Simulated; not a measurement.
Reactions of CH7BSi, SMILES `CB[SiH3]`.

Isolated molecules relaxed with PBE0-D4/def2-TZVP; ΔE leaves out vibrations. CCSD(T)/CBS is the MP2 limit (def2-TZVPP, def2-QZVPP) plus CCSD(T) − MP2 in def2-TZVPP, frozen cores. This one scheme is used for every species. For Br, Mg outer-core shells are correlated without core-valence functions, which leaves a few kJ/mol of doubt a bond. Scalar relativity is left out up to krypton. One conformer a species, not always the lowest. Close contacts that the SMILES don't draw, and that count in the energies: Br···B 2.47 Å in `CBCBr`.

Question: Order these by ΔE at CCSD(T)/CBS, lowest first. (Best estimate.)
A. `CB[SiH3]` + `N=CCl` → `[SiH3]/N=C/Cl` + `BC`
B. `CB[SiH3]` + H–F → `CBF` + SiH₄
C. `CB[SiH3]` + `CBr` → `CBCBr` + SiH₄
D. `CB[SiH3]` + CH₃OH → `COB[SiH3]` + CH₄
E. `CB[SiH3]` + `BS[SiH3]` → `BS[SiH2]BC` + SiH₄
F. `CB[SiH3]` + `[OH][Mg][OH]` → `[OH][Mg][O][SiH3]` + `BC`

Answer: B (-169.7 kJ/mol), D (-150.4 kJ/mol), F (-142.0 kJ/mol), A (-63.0 kJ/mol), C (-41.6 kJ/mol), E (-6.6 kJ/mol).

Largest T1 diagnostic: 0.014, for `COB[SiH3]`.

Wall-clock times of runs on species here: PBE0-D4/def2-TZVP vibrational analysis (14 runs), 1.2 s to 2 min each. They ran on 2 to 4 threads of various AMD EPYC, Arm Neoverse and Intel Xeon processors (where recorded). Some shared hosts; development build.
